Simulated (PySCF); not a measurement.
## Bonding in `C=C(C(F)=C(F)F)C(C)(C)C`

C₈H₁₁F₃.
Atom-mapped SMILES: `[CH2:1]=[C:2]([C:3]([F:4])=[C:5]([F:6])[F:7])[C:8]([CH3:9])([CH3:10])[CH3:11]` (hydrogens: H12, H13 on C1; H14, H15, H16 on C9; H17, H18, H19 on C10; H20, H21, H22 on C11)

Geometry (GFN2-xTB, Å), atoms numbered from 1 in this order:
```xyz
22
C8H11F3 angstrom
C      1.0970    0.4456   -1.6389
C      0.6930    0.1002   -0.4206
C      1.6986    0.0086    0.6508
F      1.6474   -1.0499    1.4893
C      2.6662    0.8959    0.8728
F      2.8351    2.0103    0.1702
F      3.5799    0.8119    1.8318
C     -0.7463   -0.2170   -0.0411
C     -1.7242    0.3397   -1.0794
C     -1.0653    0.4194    1.3179
C     -0.9239   -1.7400    0.0361
H      2.1339    0.6290   -1.8609
H      0.4137    0.5543   -2.4597
H     -2.7430    0.2037   -0.7245
H     -1.6308   -0.1817   -2.0282
H     -1.5561    1.4020   -1.2389
H     -0.8921    1.4934    1.2835
H     -0.4597   -0.0061    2.1132
H     -2.1094    0.2491    1.5690
H     -0.6664   -2.1976   -0.9167
H     -1.9605   -1.9759    0.2648
H     -0.2976   -2.1755    0.8087
```

Bond orders from the PBE0/pcSseg-1 density (PySCF). Geometry: GFN2-xTB, one conformer, isolated molecule.

(1) How far do the computed orders between heavy atoms stray from the drawn ones?

(2) Set the Mayer orders of the bonds between heavy atoms beside their lengths.

Results:

(1) The largest departure is 0.266, at C3–C5 (drawn double, 1.734).

(2) 
| bond | drawn as | length (Å) | Mayer order |
| --- | --- | --- | --- |
| C1–C2 | double | 1.329 | 1.981 |
| C2–C3 | single | 1.472 | 0.996 |
| C3–F4 | single | 1.351 | 0.930 |
| C3–C5 | double | 1.332 | 1.734 |
| C5–F6 | single | 1.328 | 1.018 |
| C5–F7 | single | 1.327 | 1.005 |
| C2–C8 | single | 1.522 | 0.920 |
| C8–C9 | single | 1.531 | 1.054 |
| C8–C10 | single | 1.534 | 1.020 |
| C8–C11 | single | 1.535 | 1.005 |

Bonds between the same two heavy elements. C–C: lowest C2–C8 (0.920, 1.522 Å), highest C1–C2 (1.981, 1.329 Å); in 5 of the 21 pairs the longer bond (by over 0.003 Å) has the higher order (by 0.02 or more). C–F: lowest C3–F4 (0.930, 1.351 Å), highest C5–F6 (1.018, 1.328 Å).

And the bonds to hydrogen?

C–H: 0.93 to 0.96 (11 bonds).

Sum the orders of all bonds at each heavy atom with more than one neighbour and set the sums beside the valence in the SMILES.

C1 3.851 (drawn 4), C2 3.897 (drawn 4), C3 3.660 (drawn 4), C5 3.757 (drawn 4), C8 3.999 (drawn 4), C9 3.924 (drawn 4), C10 3.896 (drawn 4), C11 3.887 (drawn 4). Orders between atoms that aren't bonded are not in these sums.

For a closed shell the Mayer order of atoms A and B is Σ (PS)μν (PS)νμ over the basis functions μ on A and ν on B, with P the density and S the overlap matrix.

Run time: the PBE0/pcSseg-1 NMR shielding run behind this (22 atoms in its input) took 92 s (wall time) on one thread of Arm Neoverse N1, with a peak memory of 1.1 GiB. The host was shared, so the time is rough.
